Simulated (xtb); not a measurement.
Input for xtb:
```
$ xtb mol.xyz --gfn 0 --chrg 3 --uhf 1 --json

# file mol.xyz
3

O     -1.48961561     0.17688023    -0.04245102
Si    -0.00491603    -0.05453814     0.03992787
O      1.49821866    -0.08143848    -0.02742276
```

What does this run give for the total energy, partial charges in atom order?


total energy: -1.373765 Ha
partial charges in atom order: O1 0.89, Si2 1.22, O3 0.89
